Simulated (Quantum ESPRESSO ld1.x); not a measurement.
Species: Pa2+. Configuration: [Rn] 5f3 (not the ground configuration). All-electron calculation, scalar-relativistic Kohn-Sham, LDA (Slater exchange, Perdew-Zunger correlation), spin-polarised, spherical densities, point nucleus; open shells are filled with parallel spins first. Program: ld1.x of Quantum ESPRESSO 7.5.

Normalised radial functions P(r) = r R(r), r in bohr:

r         6s down    6p up  6p down
0.002098   0.0962   0.0065   0.0064
0.003257   0.1156   0.0130   0.0128
0.005098   0.1259   0.0257   0.0254
0.007916   0.1118   0.0483   0.0478
0.01239    0.0529   0.0855   0.0846
0.01924   -0.0557   0.1314   0.1299
0.03011   -0.1706   0.1571   0.1553
0.04675   -0.1556   0.0957   0.0946
0.07318    0.0862  -0.0908  -0.0898
0.1136     0.2647  -0.2160  -0.2136
0.1778    -0.0867   0.0314   0.0311
0.2761    -0.3515   0.3052   0.3017
0.4322     0.3071  -0.1238  -0.1227
0.6711     0.3783  -0.4343  -0.4288
1.05      -0.6914   0.3093   0.3075
1.631     -0.8993   0.8637   0.8582
2.553     -0.3151   0.5283   0.5340
3.964     -0.0330   0.1151   0.1206
6.204     -0.0006   0.0062   0.0069

6s down: eigenvalue -55.271 eV, 5 radial nodes at r = 0.0157, 0.0643, 0.165, 0.365, 0.797 bohr, <r> = 1.52 bohr, 90 % of the charge inside 2.17 bohr. 6p up: eigenvalue -33.751 eV, 4 radial nodes at r = 0.0604, 0.172, 0.397, 0.908 bohr, <r> = 1.88 bohr, 90 % of the charge inside 2.71 bohr. 6p down: eigenvalue -32.581 eV, 4 radial nodes at r = 0.0604, 0.172, 0.397, 0.908 bohr, <r> = 1.89 bohr, 90 % of the charge inside 2.73 bohr.

The calculation behind this took 2.4 s on one thread (processor not recorded).
